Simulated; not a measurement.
Saddle point of CH8BNS, singlet (CH₅N ([CH3][NH2]) + BH₃S ([BH2][SH]) → CH₆BN ([BH2][NH][CH3]) + H₂S; bonds formed: S2–H5; dative contacts that become bonds: B1–N6; bonds broken: B1–S2, H5–N6), PBE0-D4/def2-TZVP structure:

B1  (-1.122, -0.455, -0.151)
S2  (-0.599, -1.389, 1.778)
H3  (-0.822, -1.278, -0.970)
H4  (-2.282, -0.213, 0.034)
H5  (-0.077, -0.061, 1.351)
N6  (-0.185, 0.720, 0.028)
C7  (1.052, 0.771, -0.730)
H8  (0.502, -2.030, 1.353)
H9  (-0.640, 1.619, 0.083)
H10  (1.605, -0.161, -0.583)
H11  (0.884, 0.884, -1.807)
H12  (1.685, 1.593, -0.388)
(Å)

Energies are electronic, without zero-point energy. Barriers and step energies count from the start structure reached by relaxing down the imaginary mode; all methods use the PBE0-D4 structures, on which another method's saddle can fall below an end. Program: an electronic-structure code. Basis: def2-TZVPP, with def2-QZVPP for the basis limit. Cores are frozen in the correlated methods. B3LYP uses VWN-RPA correlation. Extrapolation: Hartree–Fock as exp(−7.88 √X), correlation as X^−2.97.

```json
{"method": "SPW92", "barrier (eV)": "1.151", "step energy (eV)": "0.740"}
{"method": "PBE-D4", "barrier (eV)": "1.205", "step energy (eV)": "0.489"}
{"method": "BLYP-D4", "barrier (eV)": "1.218", "step energy (eV)": "0.254"}
{"method": "r2SCAN-D4", "barrier (eV)": "1.315", "step energy (eV)": "0.482"}
{"method": "B97M-V", "barrier (eV)": "1.453", "step energy (eV)": "0.407"}
{"method": "PBE0-D4", "barrier (eV)": "?", "step energy (eV)": "0.539"}
{"method": "B3LYP-D4", "barrier (eV)": "1.357", "step energy (eV)": "0.306"}
{"method": "r2SCAN0-D4", "barrier (eV)": "1.436", "step energy (eV)": "0.523"}
{"method": "BHLYP-D4", "barrier (eV)": "?", "step energy (eV)": "0.340"}
{"method": "CAM-B3LYP-D4", "barrier (eV)": "1.442", "step energy (eV)": "0.332"}
{"method": "wB97X-V", "barrier (eV)": "?", "step energy (eV)": "0.442"}
{"method": "wB97M-V", "barrier (eV)": "1.457", "step energy (eV)": "0.417"}
{"method": "B2PLYP", "barrier (eV)": "1.411", "step energy (eV)": "0.317"}
{"method": "PBE-QIDH", "barrier (eV)": "1.488", "step energy (eV)": "0.560"}
{"method": "RPA on PBE", "barrier (eV)": "1.427", "step energy (eV)": "0.340"}
{"method": "HF", "barrier (eV)": "1.809", "step energy (eV)": "0.086"}
{"method": "MP2", "barrier (eV)": "1.461", "step energy (eV)": "0.500"}
{"method": "CCSD", "barrier (eV)": "1.566", "step energy (eV)": "0.380"}
{"method": "CCSD(T)", "barrier (eV)": "1.490", "step energy (eV)": "0.421"}
```

Question: Fill in the withheld barriers. (An estimate is asked for; the value comes from the calculation.)

Answer: By the calculation: BHLYP-D4 1.552; wB97X-V 1.494; PBE0-D4 1.377 eV. Each is the energy of the saddle less that of the start structure, by the same method.

For comparison, the barrier by CCSD(T) at an estimated basis limit (MP2 extrapolated from triple and quadruple zeta, plus CCSD(T) − MP2 in triple zeta) is 1.491 eV.

T1 diagnostic: at most 0.012.

Labels in which every atom is bracketed show which atoms are joined, not bond orders.

For scale, one of the runs: CCSD(T)/def2-TZVPP, 247 basis functions (an equivalent command: `dft run in.yaml --threads 4`). Time: 93 s of wall clock on 4 CPU threads; the host was shared. Peak host memory: 5.1 GiB.
